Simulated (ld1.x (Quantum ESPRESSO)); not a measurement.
Configuration tests for Rn (Z = 86) (TM)

- Element: Rn
- Generator: ld1.x (Quantum ESPRESSO) 7.5
- Type: norm-conserving Troullier–Martins (Kleinman–Bylander form)
- Functional: LDA (PZ)
- Relativity: scalar-relativistic
- Frozen core: [Xe] 4f14 5d10
- Valence charge: 8
- Reference configuration: 6s2 6p6
- Partial waves: 6p (bound): rc 2.15 bohr; 6s (bound): rc 1.75 bohr
- Local potential: the s channel
- Core correction: none

Energies are relative to the spin-unpolarised reference configuration 6s2 6p6; without spin polarisation the order of configurations can differ from experiment. Spin-polarised rows fill each open shell by Hund’s rule, majority spin first. The frozen-core shift is the all-electron ΔE with the core orbitals held at their reference shape minus the fully relaxed ΔE.

```json
{"valence configuration": "6s2 6p5", "charge": "+1", "ΔE all-electron (eV)": "11.946", "error AE − PS (meV)": "-1.4", "frozen-core shift (meV)": "+11"}
{"valence configuration": "6s2 6p4", "charge": "+2", "ΔE all-electron (eV)": "32.562", "error AE − PS (meV)": "+7.4", "frozen-core shift (meV)": "+51"}
{"valence configuration": "6s2 6p3", "charge": "+3", "ΔE all-electron (eV)": "62.556", "error AE − PS (meV)": "+38", "frozen-core shift (meV)": "+150"}
{"valence configuration": "6s2 6p5.5", "charge": "+0.5", "ΔE all-electron (eV)": "4.940", "error AE − PS (meV)": "-1.6", "frozen-core shift (meV)": "+3.1"}
{"valence configuration": "6s2 6p2", "charge": "+4", "ΔE all-electron (eV)": "102.505", "error AE − PS (meV)": "+108", "frozen-core shift (meV)": "+353"}
{"valence configuration": "6s2 6p5 (spin-polarised)", "charge": "+1", "ΔE all-electron (eV)": "11.821", "error AE − PS (meV)": "+25", "frozen-core shift (meV)": "+12"}
{"valence configuration": "6s2 6p4 (spin-polarised)", "charge": "+2", "ΔE all-electron (eV)": "31.992", "error AE − PS (meV)": "+144", "frozen-core shift (meV)": "+57"}
```

(1) What are ΔE and the potential's error for 6s1 6p6?

## Answers

(1) ΔE = 27.033 eV all-electron; the error (AE − PS) is +5.0 meV.

Timing: the run behind this took 4.1 s on one thread (processor not recorded).
